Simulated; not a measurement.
A short molecular-dynamics run on HfCp*H3 (C10H18Hf).

```yaml
crystal:
  periodic: [false, false, false]
  atoms:
    - {symbol: Hf, position_ang: [-0.004224, -0.007903, -1.860364]}
    - {symbol: C, position_ang: [-1.532976, -2.243158, 0.456532]}
    - {symbol: C, position_ang: [-0.687625, -1.010572, 0.313024]}
    - {symbol: C, position_ang: [0.748324, -0.960974, 0.312101]}
    - {symbol: C, position_ang: [1.658375, -2.153313, 0.301797]}
    - {symbol: C, position_ang: [1.153935, 0.414979, 0.302510]}
    - {symbol: C, position_ang: [2.557568, 0.938913, 0.396961]}
    - {symbol: C, position_ang: [-0.037927, 1.224414, 0.298962]}
    - {symbol: C, position_ang: [-0.061222, 2.724475, 0.344577]}
    - {symbol: C, position_ang: [-1.169970, 0.345073, 0.305909]}
    - {symbol: C, position_ang: [-2.615889, 0.745728, 0.307053]}
    - {symbol: H, position_ang: [-1.727172, -2.457828, 1.530755]}
    - {symbol: H, position_ang: [-1.041652, -3.133761, 0.021179]}
    - {symbol: H, position_ang: [-2.514891, -2.132505, -0.041966]}
    - {symbol: H, position_ang: [2.658924, -1.902520, -0.100697]}
    - {symbol: H, position_ang: [1.244585, -2.980884, -0.310080]}
    - {symbol: H, position_ang: [1.802645, -2.552963, 1.329538]}
    - {symbol: H, position_ang: [2.694129, 1.869358, -0.188276]}
    - {symbol: H, position_ang: [2.815152, 1.175302, 1.453053]}
    - {symbol: H, position_ang: [3.297422, 0.205172, 0.025341]}
    - {symbol: H, position_ang: [0.715751, 3.172570, -0.307720]}
    - {symbol: H, position_ang: [0.134165, 3.088846, 1.377504]}
    - {symbol: H, position_ang: [-1.038408, 3.130576, 0.021078]}
    - {symbol: H, position_ang: [-2.752108, 1.792382, -0.026381]}
    - {symbol: H, position_ang: [-3.051908, 0.654569, 1.326550]}
    - {symbol: H, position_ang: [-3.224213, 0.099484, -0.359786]}
    - {symbol: H, position_ang: [1.789770, 0.016535, -2.418349]}
    - {symbol: H, position_ang: [-0.937140, 1.524230, -2.420540]}
    - {symbol: H, position_ang: [-0.873430, -1.586245, -2.390276]}
basis:
  gaussian: {orbitals: def2-SVP}
hamiltonian: {xc: {name: BLYP}, dispersion: d4}
md: {timestep: 0.5 fs, n_steps: 25, ensemble: nve, temperature: 700, initial_velocities: maxwell_boltzmann, seed: 487}
scf: {omitted_lower_state_checks: [starts]}
```

```sh
$ dft run in.yaml --threads 2 --pin off --events-out ev --progress --plain --max-ram 22528MiB --backend cuda --devices 0, --max-vram 18GiB
```

| step | time (fs) | potential energy (eV) | kinetic (eV) | T (K) | conserved (eV) |
| --- | --- | --- | --- | --- | --- |
| 0 | 0.0 | -11956.9482 | 2.4430 | 700 | -11954.5052 |
| 1 | 0.5 | -11956.9070 | 2.4024 | 688 | -11954.5046 |
| 2 | 1.0 | -11956.7966 | 2.2934 | 657 | -11954.5032 |
| 3 | 1.5 | -11956.6392 | 2.1379 | 613 | -11954.5013 |
| 4 | 2.0 | -11956.4644 | 1.9649 | 563 | -11954.4995 |
| 5 | 2.5 | -11956.2996 | 1.8013 | 516 | -11954.4984 |
| 6 | 3.0 | -11956.1629 | 1.6648 | 477 | -11954.4981 |
| 7 | 3.5 | -11956.0591 | 1.5606 | 447 | -11954.4985 |
| 8 | 4.0 | -11955.9824 | 1.4831 | 425 | -11954.4992 |
| 9 | 4.5 | -11955.9216 | 1.4217 | 407 | -11954.4999 |
| 10 | 5.0 | -11955.8658 | 1.3654 | 391 | -11954.5004 |
| 11 | 5.5 | -11955.8075 | 1.3070 | 374 | -11954.5005 |
| 12 | 6.0 | -11955.7447 | 1.2445 | 357 | -11954.5002 |
| 13 | 6.5 | -11955.6819 | 1.1823 | 339 | -11954.4996 |
| 14 | 7.0 | -11955.6297 | 1.1311 | 324 | -11954.4986 |
| 15 | 7.5 | -11955.6035 | 1.1059 | 317 | -11954.4976 |
| 16 | 8.0 | -11955.6187 | 1.1217 | 321 | -11954.4970 |
| 17 | 8.5 | -11955.6841 | 1.1869 | 340 | -11954.4972 |
| 18 | 9.0 | -11955.7964 | 1.2981 | 372 | -11954.4983 |
| 19 | 9.5 | -11955.9381 | 1.4380 | 412 | -11954.5001 |
| 20 | 10.0 | -11956.0814 | 1.5794 | 453 | -11954.5020 |
| 21 | 10.5 | -11956.1967 | 1.6932 | 485 | -11954.5035 |
| 22 | 11.0 | -11956.2603 | 1.7561 | 503 | -11954.5043 |
| 23 | 11.5 | -11956.2610 | 1.7570 | 503 | -11954.5041 |
| 24 | 12.0 | -11956.2025 | 1.6996 | 487 | -11954.5030 |
| 25 | 12.5 | -11956.1024 | 1.6011 | 459 | -11954.5013 |

Velocities are drawn at the set temperature; a run this short doesn't reach equilibrium.

In the def2 sets Hf takes a core potential; there is no spin–orbit coupling.

Frames (Å, forces in eV/Å):

```xyz
29
time=0.0 fs
Hf   -0.004   -0.008   -1.860    0.003   -0.013   -0.455
C    -1.533   -2.243    0.457   -0.102   -0.154   -0.002
C    -0.688   -1.011    0.313    0.021    0.031    0.104
C     0.748   -0.961    0.312   -0.011    0.028    0.079
C     1.658   -2.153    0.302    0.129   -0.155    0.001
C     1.154    0.415    0.303   -0.030   -0.019    0.095
C     2.558    0.939    0.397    0.181    0.058   -0.002
C    -0.038    1.224    0.299   -0.007   -0.026    0.093
C    -0.061    2.724    0.345   -0.017    0.201   -0.002
C    -1.170    0.345    0.306    0.025    0.002    0.091
C    -2.616    0.746    0.307   -0.197    0.067   -0.001
H    -1.727   -2.458    1.531   -0.010   -0.012    0.005
H    -1.042   -3.134    0.021   -0.014    0.007    0.014
H    -2.515   -2.133   -0.042    0.009   -0.008    0.014
H     2.659   -1.903   -0.101   -0.022   -0.018    0.016
H     1.245   -2.981   -0.310    0.015    0.010    0.016
H     1.803   -2.553    1.330    0.006   -0.012   -0.009
H     2.694    1.869   -0.188    0.004   -0.011    0.014
H     2.815    1.175    1.453    0.012    0.008   -0.001
H     3.297    0.205    0.025   -0.009    0.023    0.015
H     0.716    3.173   -0.308   -0.020   -0.003    0.023
H     0.134    3.089    1.378    0.001    0.009   -0.015
H    -1.038    3.131    0.021    0.038   -0.002    0.018
H    -2.752    1.792   -0.026   -0.009   -0.041    0.021
H    -3.052    0.655    1.327   -0.006    0.000   -0.023
H    -3.224    0.099   -0.360    0.009    0.024    0.026
H     1.790    0.017   -2.418    0.005   -0.004   -0.044
H    -0.937    1.524   -2.421   -0.008    0.008   -0.047
H    -0.873   -1.586   -2.390    0.002    0.003   -0.046
29
time=1.5 fs
Hf   -0.004   -0.008   -1.856   -0.739    0.253   -0.646
C    -1.529   -2.247    0.456    1.008   -0.251   -0.067
C    -0.689   -0.992    0.323   -0.179   -1.280   -0.103
C     0.737   -0.962    0.301    0.476    0.416    0.239
C     1.656   -2.161    0.289    0.073    0.326   -0.730
C     1.139    0.426    0.301    1.190   -0.792    0.263
C     2.564    0.931    0.406    0.328    0.216   -1.163
C    -0.027    1.233    0.293   -0.884   -0.138   -0.056
C    -0.053    2.730    0.327   -0.468    0.001    0.930
C    -1.167    0.338    0.287    0.045    1.031    0.195
C    -2.610    0.735    0.302   -0.043    0.651   -1.781
H    -1.672   -2.488    1.521   -0.190   -0.060    0.296
H    -1.051   -3.137   -0.013    0.114    0.242    0.135
H    -2.486   -2.175   -0.036   -0.927    0.264   -0.254
H     2.693   -1.858   -0.101   -1.085   -0.665    0.419
H     1.171   -2.971   -0.320    0.594    0.281   -0.002
H     1.710   -2.581    1.304    0.363   -0.081    0.324
H     2.651    1.877   -0.203    0.247   -0.585    0.187
H     2.812    1.242    1.424    0.041    0.015    0.667
H     3.370    0.194    0.071   -0.911    0.674    0.184
H     0.727    3.146   -0.304    0.454    0.412   -0.349
H     0.126    3.073    1.384    0.023    0.012   -0.411
H    -1.029    3.150    0.014    0.096   -0.076   -0.060
H    -2.764    1.825    0.006    0.055   -1.024    0.259
H    -3.003    0.563    1.276   -0.694   -0.011    1.579
H    -3.231    0.072   -0.363    0.286    0.433    0.070
H     1.742    0.033   -2.410    0.482   -0.016   -0.164
H    -0.974    1.539   -2.441    0.193   -0.234    0.074
H    -0.903   -1.574   -2.381    0.053   -0.015   -0.033
29
time=3.5 fs
Hf   -0.005   -0.008   -1.851   -1.532    0.455   -0.879
C    -1.520   -2.252    0.454    1.235   -0.199   -0.132
C    -0.692   -0.970    0.337   -0.326   -2.758   -0.358
C     0.724   -0.963    0.286    1.049    0.793    0.448
C     1.653   -2.169    0.270   -0.714    0.612   -0.505
C     1.124    0.437    0.299    2.547   -1.651    0.470
C     2.574    0.922    0.415    0.097    0.762   -1.190
C    -0.015    1.244    0.286   -1.829   -0.207   -0.241
C    -0.044    2.737    0.305   -0.480   -0.077    1.317
C    -1.162    0.333    0.262   -0.067    2.223    0.321
C    -2.602    0.721    0.291   -0.352    0.583   -1.415
H    -1.604   -2.530    1.517   -0.326   -0.039    0.258
H    -1.059   -3.133   -0.054    0.313    0.357    0.190
H    -2.478   -2.222   -0.036   -1.102    0.444   -0.104
H     2.702   -1.823   -0.088   -1.375   -1.105    0.490
H     1.094   -2.949   -0.334    1.111    0.342   -0.161
H     1.600   -2.621    1.281    0.718    0.059    0.175
H     2.602    1.868   -0.217    0.592   -0.828    0.154
H     2.808    1.330    1.408   -0.095   -0.185    0.627
H     3.435    0.201    0.137   -1.383    0.826    0.092
H     0.757    3.125   -0.311    0.496    0.591   -0.368
H     0.116    3.053    1.378    0.107    0.127   -0.552
H    -1.014    3.174    0.001    0.086   -0.118   -0.180
H    -2.778    1.833    0.058    0.049   -1.344    0.286
H    -2.961    0.441    1.259   -0.688    0.184    1.469
H    -3.230    0.051   -0.366    0.361    0.641   -0.090
H     1.697    0.055   -2.404    1.008   -0.022   -0.298
H    -1.017    1.550   -2.466    0.380   -0.438    0.198
H    -0.940   -1.559   -2.370    0.119   -0.029   -0.020
29
time=5.0 fs
Hf   -0.005   -0.008   -1.847   -1.745    0.509   -1.091
C    -1.511   -2.256    0.453    0.408   -0.110   -0.207
C    -0.694   -0.960    0.346   -0.336   -3.351   -0.540
C     0.717   -0.962    0.276    1.331    0.922    0.620
C     1.649   -2.175    0.255   -1.763    0.577    0.331
C     1.117    0.443    0.299    3.124   -2.017    0.573
C     2.581    0.917    0.420   -0.475    1.404   -0.290
C    -0.010    1.251    0.279   -2.161   -0.292   -0.350
C    -0.038    2.742    0.292    0.050    0.041    0.838
C    -1.159    0.333    0.245   -0.182    2.697    0.456
C    -2.597    0.713    0.280   -0.711   -0.390    0.493
H    -1.561   -2.563    1.521   -0.369    0.055   -0.042
H    -1.057   -3.122   -0.080    0.431    0.287    0.135
H    -2.499   -2.247   -0.038   -0.312    0.481    0.384
H     2.675   -1.822   -0.066   -0.698   -1.026    0.235
H     1.062   -2.925   -0.349    1.199    0.132   -0.397
H     1.535   -2.650    1.268    0.911    0.262   -0.182
H     2.579    1.842   -0.223    0.786   -0.566   -0.088
H     2.803    1.392    1.411   -0.269   -0.522    0.085
H     3.451    0.226    0.189   -1.067    0.387   -0.135
H     0.792    3.124   -0.325   -0.019    0.409    0.009
H     0.111    3.041    1.361    0.192    0.284   -0.303
H    -1.000    3.188   -0.012    0.021   -0.108   -0.262
H    -2.787    1.807    0.104   -0.055   -0.744    0.138
H    -2.947    0.354    1.283   -0.205    0.723   -0.007
H    -3.220    0.051   -0.371    0.187    0.520   -0.329
H     1.687    0.071   -2.406    1.116   -0.029   -0.319
H    -1.040    1.549   -2.480    0.449   -0.499    0.256
H    -0.966   -1.548   -2.362    0.161   -0.035   -0.012
29
time=7.0 fs
Hf   -0.006   -0.008   -1.842   -1.423    0.493   -1.455
C    -1.499   -2.262    0.450   -0.640   -0.022   -0.138
C    -0.698   -0.955    0.356   -0.248   -3.191   -0.797
C     0.710   -0.958    0.265    1.457    0.845    0.866
C     1.639   -2.180    0.236   -3.404    0.401    1.480
C     1.117    0.444    0.300    3.124   -1.986    0.600
C     2.589    0.914    0.425   -1.792    2.210    0.960
C    -0.009    1.261    0.270   -1.944   -0.532   -0.416
C    -0.030    2.748    0.276    0.668    0.191   -0.054
C    -1.155    0.341    0.222   -0.240    2.500    0.718
C    -2.592    0.700    0.266   -0.641   -1.864    2.293
H    -1.517   -2.604    1.523   -0.371    0.185   -0.396
H    -1.041   -3.098   -0.111    0.458    0.108    0.014
H    -2.534   -2.265   -0.027    0.696    0.460    0.826
H     2.623   -1.854   -0.031    1.127   -0.433   -0.314
H     1.060   -2.889   -0.383    0.923   -0.351   -0.774
H     1.479   -2.680    1.243    0.979    0.378   -0.411
H     2.576    1.789   -0.237    0.883    0.145   -0.574
H     2.787    1.456    1.416   -0.380   -0.839   -0.443
H     3.441    0.269    0.253    0.124   -0.740   -0.457
H     0.835    3.134   -0.343   -0.672    0.106    0.444
H     0.111    3.036    1.330    0.271    0.490    0.250
H    -0.982    3.205   -0.039   -0.041   -0.088   -0.299
H    -2.803    1.752    0.169   -0.304    0.741   -0.077
H    -2.934    0.264    1.312    0.134    1.200   -1.261
H    -3.203    0.066   -0.389   -0.175    0.158   -0.659
H     1.709    0.092   -2.420    0.786   -0.055   -0.208
H    -1.056    1.529   -2.490    0.449   -0.467    0.284
H    -0.994   -1.534   -2.351    0.199   -0.042   -0.003
29
time=8.5 fs
Hf   -0.007   -0.008   -1.838   -0.881    0.416   -1.737
C    -1.490   -2.267    0.448   -0.852   -0.009   -0.046
C    -0.702   -0.959    0.363   -0.106   -2.416   -0.995
C     0.708   -0.953    0.258    1.383    0.598    1.041
C     1.625   -2.183    0.224   -3.572    0.512    1.617
C     1.123    0.441    0.303    2.590   -1.587    0.518
C     2.592    0.916    0.431   -2.398    2.359    1.205
C    -0.012    1.267    0.262   -1.347   -0.753   -0.384
C    -0.023    2.754    0.264    0.703    0.253   -0.331
C    -1.153    0.352    0.207   -0.180    1.779    0.959
C    -2.590    0.686    0.261   -0.627   -2.021    2.529
H    -1.492   -2.631    1.516   -0.325    0.212   -0.421
H    -1.017   -3.076   -0.133    0.341    0.017   -0.026
H    -2.546   -2.266    0.000    0.921    0.396    0.790
H     2.607   -1.890   -0.011    1.818   -0.098   -0.470
H     1.082   -2.870   -0.426    0.600   -0.619   -0.922
H     1.461   -2.693    1.216    0.821    0.237   -0.230
H     2.595    1.752   -0.260    0.836    0.512   -0.778
H     2.766    1.484    1.410   -0.330   -0.800   -0.443
H     3.433    0.285    0.290    0.760   -1.321   -0.500
H     0.852    3.146   -0.346   -0.765   -0.011    0.469
H     0.118    3.043    1.311    0.244    0.536    0.454
H    -0.968    3.214   -0.066   -0.015   -0.097   -0.244
H    -2.821    1.726    0.216   -0.369    1.230   -0.127
H    -2.921    0.225    1.305    0.121    1.165   -1.399
H    -3.193    0.083   -0.418   -0.301   -0.001   -0.726
H     1.746    0.105   -2.436    0.337   -0.086   -0.068
H    -1.056    1.503   -2.490    0.384   -0.355    0.264
H    -1.010   -1.525   -2.344    0.211   -0.049    0.002
29
time=10.5 fs
Hf   -0.008   -0.007   -1.833   -0.057    0.200   -2.029
C    -1.481   -2.273    0.445   -0.233   -0.063   -0.015
C    -0.707   -0.969    0.369    0.214   -0.894   -1.212
C     0.710   -0.945    0.252    1.094    0.078    1.228
C     1.596   -2.186    0.213   -1.296    0.831    0.304
C     1.139    0.433    0.307    1.428   -0.739    0.275
C     2.589    0.925    0.442   -1.426    1.493    0.010
C    -0.020    1.272    0.250   -0.228   -0.911   -0.230
C    -0.011    2.762    0.248    0.180    0.259    0.154
C    -1.150    0.371    0.189   -0.092    0.410    1.298
C    -2.589    0.663    0.260   -1.108   -0.317    1.267
H    -1.471   -2.659    1.493   -0.188    0.116   -0.095
H    -0.975   -3.047   -0.164    0.006    0.005    0.042
H    -2.532   -2.255    0.062    0.370    0.276    0.303
H     2.639   -1.943    0.002    0.327   -0.156   -0.118
H     1.130   -2.864   -0.514    0.387   -0.405   -0.505
H     1.463   -2.704    1.173    0.391   -0.215    0.360
H     2.648    1.718   -0.315    0.624    0.243   -0.342
H     2.727    1.496    1.390   -0.118   -0.326    0.112
H     3.444    0.266    0.325    0.023   -0.779   -0.208
H     0.852    3.161   -0.335   -0.275    0.033    0.083
H     0.134    3.070    1.300    0.068    0.369    0.154
H    -0.951    3.224   -0.111    0.069   -0.124   -0.085
H    -2.857    1.727    0.275   -0.050    0.222   -0.192
H    -2.902    0.209    1.253   -0.211    0.523   -0.509
H    -3.189    0.106   -0.479   -0.069    0.151   -0.332
H     1.805    0.121   -2.459   -0.241   -0.128    0.106
H    -1.044    1.458   -2.482    0.208   -0.086    0.175
H    -1.024   -1.515   -2.334    0.205   -0.066    0.003
29
time=12.5 fs
Hf   -0.009   -0.007   -1.829    0.684   -0.137   -2.176
C    -1.473   -2.280    0.442    0.906   -0.107   -0.012
C    -0.712   -0.983    0.370    0.648    0.663   -1.314
C     0.714   -0.937    0.250    0.653   -0.509    1.337
C     1.563   -2.186    0.202    1.127    0.311   -1.166
C     1.159    0.423    0.312    0.129    0.189   -0.062
C     2.581    0.939    0.452    0.224    0.220   -1.819
C    -0.029    1.275    0.238    0.936   -0.773    0.014
C     0.001    2.771    0.232   -0.555    0.115    0.964
C    -1.148    0.392    0.176   -0.215   -0.974    1.634
C    -2.591    0.639    0.263   -1.295    1.967   -1.355
H    -1.456   -2.684    1.468    0.010   -0.043    0.366
H    -0.933   -3.018   -0.193   -0.397   -0.023    0.132
H    -2.507   -2.233    0.134   -0.744    0.165   -0.360
H     2.684   -2.001    0.009   -1.311   -0.028    0.189
H     1.194   -2.872   -0.619    0.276    0.260    0.478
H     1.480   -2.723    1.144   -0.042   -0.515    0.595
H     2.724    1.692   -0.381    0.214   -0.345    0.579
H     2.684    1.497    1.375    0.148    0.328    0.846
H     3.455    0.218    0.351   -1.082    0.254    0.135
H     0.842    3.178   -0.322    0.516    0.184   -0.477
H     0.153    3.111    1.294   -0.158    0.074   -0.341
H    -0.931    3.229   -0.158    0.082   -0.115    0.079
H    -2.894    1.737    0.326    0.334   -0.859   -0.337
H    -2.892    0.212    1.185   -0.882   -0.719    1.481
H    -3.187    0.135   -0.552    0.298    0.370    0.349
H     1.856    0.131   -2.478   -0.629   -0.157    0.219
H    -1.025    1.409   -2.468   -0.054    0.292    0.025
H    -1.031   -1.507   -2.323    0.180   -0.089   -0.005
```

Hardware: 2 threads of AMD EPYC 7R13 on a shared host and a share (18 GiB) of an NVIDIA H100 80GB HBM3. Wall time 64 s, peak host memory 0.97 GiB.
